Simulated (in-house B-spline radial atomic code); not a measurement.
**Binding energies in Hs8+**

NIST's tabulated ground configuration is [Rn] 5f14; each binding energy is the energy of the ion with one electron taken from that subshell, relaxed, less that of the parent. Computed with a radial B-spline atomic code at the basis-set limit: Dirac-Hartree-Fock, average of configuration, Fermi nucleus of rms radius 5.96664 fm. Energies include first-order Breit, QED and recoil terms.

```json
{"subshell": "1s", "X-ray name": "K", "binding energy (eV)": "173148", "-ε (eV)": "174589.1", "relaxation (eV)": "121.9"}
{"subshell": "2s", "X-ray name": "L1", "binding energy (eV)": "34882.7", "-ε (eV)": "35157.1", "relaxation (eV)": "71.5"}
{"subshell": "2p1/2", "X-ray name": "L2", "binding energy (eV)": "33825.2", "-ε (eV)": "34114.9", "relaxation (eV)": "79.1"}
{"subshell": "2p3/2", "X-ray name": "L3", "binding energy (eV)": "25107.6", "-ε (eV)": "25276.4", "relaxation (eV)": "68.4"}
{"subshell": "3s", "X-ray name": "M1", "binding energy (eV)": "9413.1", "-ε (eV)": "9498.6", "relaxation (eV)": "40.9"}
{"subshell": "3p1/2", "X-ray name": "M2", "binding energy (eV)": "8921.7", "-ε (eV)": "9010.4", "relaxation (eV)": "43.0"}
{"subshell": "3p3/2", "X-ray name": "M3", "binding energy (eV)": "6817", "-ε (eV)": "6875.5", "relaxation (eV)": "37.2"}
{"subshell": "3d3/2", "X-ray name": "M4", "binding energy (eV)": "6071.1", "-ε (eV)": "6128.6", "relaxation (eV)": "41.6"}
{"subshell": "3d5/2", "X-ray name": "M5", "binding energy (eV)": "5698.4", "-ε (eV)": "5749.4", "relaxation (eV)": "39.9"}
{"subshell": "4s", "X-ray name": "N1", "binding energy (eV)": "2749.6", "-ε (eV)": "2781.1", "relaxation (eV)": "19.7"}
{"subshell": "4p1/2", "X-ray name": "N2", "binding energy (eV)": "2515.1", "-ε (eV)": "2547.0", "relaxation (eV)": "20.1"}
{"subshell": "4p3/2", "X-ray name": "N3", "binding energy (eV)": "1920.2", "-ε (eV)": "1942.0", "relaxation (eV)": "17.0"}
{"subshell": "4d3/2", "X-ray name": "N4", "binding energy (eV)": "1558", "-ε (eV)": "1578.7", "relaxation (eV)": "17.7"}
{"subshell": "4d5/2", "X-ray name": "N5", "binding energy (eV)": "1458.1", "-ε (eV)": "1476.7", "relaxation (eV)": "16.9"}
{"subshell": "4f5/2", "X-ray name": "N6", "binding energy (eV)": "981.1", "-ε (eV)": "999.7", "relaxation (eV)": "18.4"}
{"subshell": "4f7/2", "X-ray name": "N7", "binding energy (eV)": "952.9", "-ε (eV)": "970.5", "relaxation (eV)": "18.0"}
{"subshell": "5s", "X-ray name": "O1", "binding energy (eV)": "778.5", "-ε (eV)": "789.4", "relaxation (eV)": "7.7"}
{"subshell": "5p1/2", "X-ray name": "O2", "binding energy (eV)": "675.4", "-ε (eV)": "685.8", "relaxation (eV)": "7.5"}
{"subshell": "5p3/2", "X-ray name": "O3", "binding energy (eV)": "513.2", "-ε (eV)": "519.9", "relaxation (eV)": "5.7"}
{"subshell": "5d3/2", "X-ray name": "O4", "binding energy (eV)": "361.8", "-ε (eV)": "367.3", "relaxation (eV)": "5.1"}
{"subshell": "5d5/2", "X-ray name": "O5", "binding energy (eV)": "337.9", "-ε (eV)": "342.7", "relaxation (eV)": "4.6"}
{"subshell": "6s", "X-ray name": "P1", "binding energy (eV)": "222.1", "-ε (eV)": "224.1", "relaxation (eV)": "1.3"}
{"subshell": "6p1/2", "X-ray name": "P2", "binding energy (eV)": "183.4", "-ε (eV)": "185.2", "relaxation (eV)": "1.1"}
{"subshell": "5f5/2", "X-ray name": "-", "binding energy (eV)": "159.8", "-ε (eV)": "163.0", "relaxation (eV)": "3.3"}
{"subshell": "5f7/2", "X-ray name": "-", "binding energy (eV)": "155.4", "-ε (eV)": "158.3", "relaxation (eV)": "3.1"}
{"subshell": "6p3/2", "X-ray name": "P3", "binding energy (eV)": "148.1", "-ε (eV)": "148.9", "relaxation (eV)": "0.6"}
```

Relaxation = -ε minus the binding energy without Breit, QED and recoil terms.

Emission lines follow as differences of binding energies, with λ = 12398.42 eV·Å / E:

```tsv
line	holes	energy (eV)	wavelength (Å)
K-L3	1s → 2p3/2	148040.9	0.08375
K-L2	1s → 2p1/2	139323.3	0.08899
K-M3	1s → 3p3/2	166331.5	0.07454
L3-M5	2p3/2 → 3d5/2	19409.2	0.63879
L2-M4	2p1/2 → 3d3/2	27754.1	0.44672
L1-M3	2s → 3p3/2	28065.7	0.44176
L3-M1	2p3/2 → 3s	15694.5	0.78999
L2-N4	2p1/2 → 4d3/2	32267.2	0.38424
M5-N7	3d5/2 → 4f7/2	4745.5	2.6127
M4-N6	3d3/2 → 4f5/2	5090.0	2.4358
```

**Question.** What screening constant σ does Moseley's law, E = (3/4)·13.6057 eV·(Z - σ)², need for K-L3?

**Answer.** σ = -12.45.

Moseley's non-relativistic formula needs a falling, then negative, screening constant for heavy elements, because relativity binds the 1s electron more strongly than the formula allows.

**Question.** What does it cost to remove both a 2p3/2 and a 5p1/2 electron?

**Answer.** 25824 eV, which is 41.4 eV more than the two single binding energies together.

**Question.** What does it cost to remove two 3d3/2 electrons?

**Answer.** 12278 eV, which is 135.9 eV more than the two single binding energies together.

**Question.** What does it cost to remove both a 4d5/2 and a 5s electron?

**Answer.** 2273.6 eV, which is 37.04 eV more than the two single binding energies together.

Cost: 39 timed runs behind this needed 0.89 to 1.8 s of wall time each (median 0.96 s), on one thread (processor not recorded).
